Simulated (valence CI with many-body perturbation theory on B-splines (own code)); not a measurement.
## Og CXII: electric-dipole lines

Method: valence CI with perturbative core correlation (CI+MBPT): five valence electrons over a frozen Dirac-Fock core [He], a basis of 11 s, 11 p, 10 d, 8 f, 5 g, 2 h functions for each j, with the one-electron correlation potential Σ1 (screened to all orders), the two-electron term Σ2, the three-electron term Σ3, Breit, model QED; selected single and double excitations, second order for the rest, scaled by the run's own slope (own B-spline code, finite nucleus).

The last digits are not significant, and no measured levels were compared; by estimate large intervals hold to a few tenths of a per cent, small ones and those within an open d or f shell to about a per cent. Among the levels kept, up to 5000 cm⁻¹ of a level comes from second order outside the variational space, and about a tenth of that is noise between levels of different J, which matters for small intervals. The start configuration was taken from a lighter ion of the sequence.

Lines 1 to 50 of 600 in falling wavelength, among levels below 3072.8 Ry, chosen from the strongest by gf and those to the six lowest levels. Wavelengths and rates use the calculated energies. Electric multipoles are in the length gauge, E1 and E2 with the static RPA response of the core. Weak lines are less certain than strong ones. Lines between different terms over intervals too small for the method are left out, as are lines whose strength nearly cancels. The highest levels of a list are the least certain.

Levels are named by their leading jj configuration (3d3/2^4 stands for four electrons in 3d with j = 3/2), which in mixed levels can hold well under half, so a name can repeat and another be missing. Letters in brackets count levels of one name in rising energy.

| λ vac (Å) | Upper | Lower | A (s⁻¹) | S (a.u.) |
| --- | --- | --- | --- | --- |
| 1317 | (2s^2 2p1/2^2 7p1/2) J=1/2 | (2s^2 2p1/2^2 7s) J=1/2 | 9.49e+07 | 2.14e-01 |
| 904.9 | (2s^2 2p1/2^2 6d3/2) J=3/2 | (2s^2 2p1/2^2 6p3/2) J=3/2 | 3.04e+07 | 4.45e-02 |
| 800.3 | (2s^2 2p1/2^2 6p1/2) J=1/2 | (2s^2 2p1/2^2 6s) J=1/2 | 2.18e+08 | 1.10e-01 |
| 690.4 | (2s^2 2p1/2^2 6h11/2) J=11/2 | (2s^2 2p1/2^2 6g9/2) J=9/2 | 1.96e+08 | 3.83e-01 |
| 487.9 | (2s^2 2p1/2^2 5d3/2) J=3/2 | (2s^2 2p1/2^2 5p3/2) J=3/2 | 9.64e+07 | 2.21e-02 |
| 452.1 | (2s^2 2p1/2^2 6h9/2) J=9/2 | (2s^2 2p1/2^2 6g7/2) J=7/2 | 6.82e+08 | 3.11e-01 |
| 445.5 | (2s^2 2p1/2^2 5p1/2) J=1/2 | (2s^2 2p1/2^2 5s) J=1/2 | 5.65e+08 | 4.93e-02 |
| 439.2 | (2s^2 2p1/2^2 6g9/2) J=9/2 | (2s^2 2p1/2^2 6f7/2) J=7/2 | 1.35e+09 | 5.64e-01 |
| 304.6 | (2s^2 2p1/2 2p3/2 3d3/2) J=5/2 [b] | (2s^2 2p1/2^2 6p3/2) J=3/2 | 7.54e+07 | 6.30e-03 |
| 257.8 | (2s^2 2p1/2^2 5g9/2) J=9/2 | (2s^2 2p1/2^2 5f7/2) J=7/2 | 2.08e+09 | 1.76e-01 |
| 255.0 | (2s^2 2p1/2^2 6g7/2) J=7/2 | (2s^2 2p1/2^2 6f5/2) J=5/2 | 6.61e+09 | 4.33e-01 |
| 238.5 | (2s^2 2p1/2^2 6f7/2) J=7/2 | (2s^2 2p1/2^2 6d5/2) J=5/2 | 1.07e+10 | 5.73e-01 |
| 214.8 | (2s^2 2p1/2^2 4p1/2) J=1/2 | (2s^2 2p1/2^2 4s) J=1/2 | 1.84e+09 | 1.79e-02 |
| 207.9 | (2s^2 2p1/2^2 4d3/2) J=3/2 | (2s^2 2p1/2^2 4p3/2) J=3/2 | 4.43e+08 | 7.86e-03 |
| 150.5 | (2s^2 2p1/2^2 5g7/2) J=7/2 | (2s^2 2p1/2^2 5f5/2) J=5/2 | 1.00e+10 | 1.35e-01 |
| 135.0 | (2s^2 2p1/2^2 5f7/2) J=7/2 | (2s^2 2p1/2^2 5d5/2) J=5/2 | 2.46e+10 | 2.39e-01 |
| 131.1 | (2s 2p1/2^2 2p3/2 3p1/2) J=5/2 | (2s 2p1/2^2 2p3/2 3s) J=3/2 [a] | 8.98e+08 | 5.99e-03 |
| 117.1 | (2s^2 2p1/2^2 6f5/2) J=5/2 | (2s^2 2p1/2 2p3/2 3d3/2) J=3/2 [a] | 8.53e+09 | 4.05e-02 |
| 115.3 | (2s 2p1/2^2 2p3/2 3p1/2) J=3/2 [a] | (2s 2p1/2^2 2p3/2 3s) J=3/2 [a] | 4.70e+08 | 1.42e-03 |
| 110.1 | (2s^2 2p1/2^2 6f5/2) J=5/2 | (2s^2 2p1/2^2 6d3/2) J=3/2 | 9.14e+10 | 3.62e-01 |
| 106.4 | (2s 2p1/2^2 2p3/2 3p1/2) J=1/2 | (2s 2p1/2^2 2p3/2 3s) J=3/2 [b] | 2.92e+09 | 3.47e-03 |
| 105.3 | (2s 2p1/2^2 2p3/2 3p1/2) J=3/2 [b] | (2s 2p1/2^2 2p3/2 3s) J=3/2 [b] | 1.87e+09 | 4.32e-03 |
| 102.9 | (2s^2 2p1/2 2p3/2 3p1/2) J=5/2 | (2s^2 2p1/2 2p3/2 3s) J=3/2 [b] | 2.09e+09 | 6.72e-03 |
| 101.6 | (2s^2 2p1/2^2 6d5/2) J=5/2 | (2s^2 2p1/2^2 6p3/2) J=3/2 | 1.48e+11 | 4.61e-01 |
| 99.10 | (2s^2 2p1/2 2p3/2 3p1/2) J=3/2 [a] | (2s^2 2p1/2 2p3/2 3s) J=1/2 | 1.32e+09 | 2.54e-03 |
| 92.97 | (2s^2 2p1/2^2 6f7/2) J=7/2 | (2s^2 2p1/2 2p3/2 3d3/2) J=5/2 [b] | 2.65e+09 | 8.41e-03 |
| 88.46 | (2s^2 2p1/2 2p3/2 3p1/2) J=3/2 [a] | (2s^2 2p1/2 2p3/2 3s) J=5/2 | 1.76e+09 | 2.41e-03 |
| 88.38 | (2s^2 2p1/2 2p3/2 3p1/2) J=5/2 | (2s^2 2p1/2 2p3/2 3s) J=5/2 | 2.99e+09 | 6.11e-03 |
| 85.77 | (2s^2 2p1/2 2p3/2 3p1/2) J=3/2 [a] | (2s^2 2p1/2 2p3/2 3s) J=3/2 [a] | 2.90e+09 | 3.61e-03 |
| 85.74 | (2s^2 2p1/2 2p3/2 3p1/2) J=1/2 | (2s^2 2p1/2 2p3/2 3s) J=3/2 [a] | 5.98e+09 | 3.72e-03 |
| 81.57 | (2s^2 2p1/2^2 3d3/2) J=3/2 | (2s^2 2p1/2^2 3p3/2) J=3/2 | 1.64e+09 | 1.76e-03 |
| 80.25 | (2s 2p1/2^2 2p3/2 3p1/2) J=3/2 [b] | (2s 2p1/2^2 2p3/2 3s) J=1/2 | 4.07e+09 | 4.15e-03 |
| 79.25 | (2s 2p1/2^2 2p3/2 3d3/2) J=5/2 [a] | (2s 2p1/2^2 2p3/2 3p3/2) J=3/2 [a] | 7.17e+08 | 1.06e-03 |
| 76.82 | (2s^2 2p1/2^2 3p1/2) J=1/2 | (2s^2 2p1/2^2 3s) J=1/2 | 1.02e+10 | 4.57e-03 |
| 73.55 | (2s 2p1/2^2 2p3/2 3p1/2) J=5/2 | (2s 2p1/2^2 2p3/2 3s) J=5/2 | 5.73e+09 | 6.75e-03 |
| 71.74 | (2s 2p1/2^2 2p3/2 3d3/2) J=5/2 [b] | (2s 2p1/2^2 2p3/2 3p3/2) J=5/2 [b] | 2.11e+09 | 2.31e-03 |
| 70.13 | (2s^2 2p1/2^2 4f7/2) J=7/2 | (2s^2 2p1/2^2 4d5/2) J=5/2 | 4.90e+10 | 6.67e-02 |
| 68.31 | (2s 2p1/2^2 2p3/2 3p1/2) J=3/2 [a] | (2s 2p1/2^2 2p3/2 3s) J=5/2 | 1.19e+10 | 7.47e-03 |
| 67.13 | (2s 2p1/2^2 2p3/2 3d3/2) J=5/2 [a] | (2s 2p1/2^2 2p3/2 3p3/2) J=7/2 | 9.08e+08 | 8.13e-04 |
| 64.99 | (2s^2 2p1/2 2p3/2 3d3/2) J=7/2 | (2s^2 2p1/2 2p3/2 3p3/2) J=7/2 | 2.59e+09 | 2.80e-03 |
| 64.69 | (2s 2p1/2^2 2p3/2 3d3/2) J=7/2 | (2s 2p1/2^2 2p3/2 3p3/2) J=7/2 | 2.80e+09 | 2.99e-03 |
| 63.64 | (2s^2 2p1/2^2 5f5/2) J=5/2 | (2s^2 2p1/2^2 5d3/2) J=3/2 | 2.17e+11 | 1.65e-01 |
| 59.23 | (2s^2 2p1/2 2p3/2 3d3/2) J=5/2 [b] | (2s^2 2p1/2 2p3/2 3p3/2) J=5/2 [a] | 2.56e+09 | 1.57e-03 |
| 59.08 | (2s^2 2p1/2^2 5d5/2) J=5/2 | (2s^2 2p1/2^2 5p3/2) J=3/2 | 3.47e+11 | 2.12e-01 |
| 46.63 | (2s^2 2p1/2 2p3/2 3p1/2) J=3/2 [b] | (2s^2 2p1/2 2p3/2 3s) J=3/2 [b] | 1.03e+10 | 2.07e-03 |
| 45.82 | (2s^2 2p1/2 2p3/2 3p1/2) J=3/2 [b] | (2s^2 2p1/2 2p3/2 3s) J=1/2 | 8.76e+09 | 1.66e-03 |
| 43.68 | (2s 2p1/2^2 2p3/2 3p1/2) J=3/2 [b] | (2s 2p1/2^2 2p3/2 3s) J=3/2 [a] | 4.10e+09 | 6.74e-04 |
| 43.41 | (2s^2 2p1/2 2p3/2 3p1/2) J=3/2 [b] | (2s^2 2p1/2 2p3/2 3s) J=5/2 | 3.24e+10 | 5.23e-03 |
| 42.75 | (2s^2 2p1/2 2p3/2 3p1/2) J=3/2 [b] | (2s^2 2p1/2 2p3/2 3s) J=3/2 [a] | 8.84e+09 | 1.36e-03 |
| 38.26 | (2s 2p1/2^2 2p3/2 3p1/2) J=5/2 | (2s^2 2p1/2 2p3/2 3p1/2) J=3/2 [b] | 7.40e+09 | 1.23e-03 |

The calculation behind this needed 81 s of wall time on one thread of Arm Neoverse V1. The host was shared with other jobs.
